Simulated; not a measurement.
The gradient vanishes at this geometry of BH3N, reached from a start meant as BH3N (point group Cs).

```xyz
5

B     -0.4850     0.0298     0.0020
N      0.8190    -0.2250    -0.0042
H      1.8137    -0.1305    -0.0079
H     -0.8503     1.1837     0.0099
H     -1.2974    -0.8580     0.0001
```
Charge 0, spin multiplicity 2.

Problem. Minimum or saddle, according to PBE0-D3(BJ)/def2-TZVP, unrestricted?

Solution. Minimum. Vibrational wavenumbers (cm⁻¹): 156, 307, 752, 914, 1070, 1403 (the lowest ones). The finite-difference Hessian keeps the D3 coordination weights fixed. Another start of this set ends 41.25 kJ/mol lower at this level (the intended structure, SMILES [BH]N; Cs). At this point <S²> = 0.76.
